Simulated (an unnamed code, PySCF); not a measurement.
Lewis adduct: BFH2 (SMILES BF) (first 4 atoms) with H2O (SMILES O); geometry from B3LYP-D3(BJ)/def2-TZVP.
(charge 0, multiplicity 1):
```xyz
7

B     -0.3208     0.5431     1.3224
F     -0.5859    -0.6921     0.7760
H      0.7139     1.0478     0.9814
H     -1.2811     1.2327     1.5314
O      0.1006     0.1106     2.9965
H      0.8454    -0.5068     2.9704
H     -0.6474    -0.3673     3.3822
```

Quantity: the interaction energy.

Monomers are frozen at their geometry in the pair; levels with a basis set take the counterpoise correction.

Frozen-core correlation. CBS: X⁻³ extrapolation of the correlation energy, Hartree–Fock from the larger set.

Codes used: the unnamed code with Gaussian orbitals; PySCF for the dispersion terms. Each number belongs to the level named beside it.

Costs are ratios of core time to PBE/def2-TZVPPD (roughly 3 s), for whole runs (searches for the state included, and forces where a run took them) on one shared machine, so rough; each difference counts from -761.2 meV (MP2/CBS(aug-cc-pVTZ, aug-cc-pVQZ) + ΔCCSD(T)/aug-cc-pVTZ, a level with limits of its own).

A star marks coupled-cluster runs past 200 virtual orbitals, where the program's memory plan changes under this machine's limit, so their costs aren't comparable with smaller runs.

```tsv
level	basis functions	cost	difference (meV)
SVWN5/def2-TZVPPD	185	×0.8	-387.5
PBE/def2-TZVPPD	185	×1	25.6
PBE-D3(BJ)/def2-TZVPPD	185	×1	-13.7
revPBE/def2-TZVPPD	185	×1	209.4
revPBE-D3(BJ)/def2-TZVPPD	185	×1	105.8
BLYP-D3(BJ)/def2-TZVPPD	185	×1	139.9
B3LYP/def2-TZVPPD	185	×1	112.5
PBE0/def2-TZVPPD	185	×2	-37.5
PBE0-D3(BJ)/def2-TZVPPD	185	×2	-70.1
CAM-B3LYP-D3(BJ)/def2-TZVPPD	185	×2	-19.7
CCSD(T)/aug-cc-pVDZ	105	×4	174.8
CCSD(T)/aug-cc-pVTZ	230	×300*	47.8
```

The cheapest listed level whose difference stays within 10.8 meV: none of those listed.

With a budget of 100 times the cost of PBE/def2-TZVPPD, the closest level: PBE-D3(BJ)/def2-TZVPPD, at -13.7 meV; next is CAM-B3LYP-D3(BJ)/def2-TZVPPD at -19.7 meV.

With a budget of 30 times the cost of PBE/def2-TZVPPD, the closest level: PBE-D3(BJ)/def2-TZVPPD, at -13.7 meV; next is CAM-B3LYP-D3(BJ)/def2-TZVPPD at -19.7 meV.
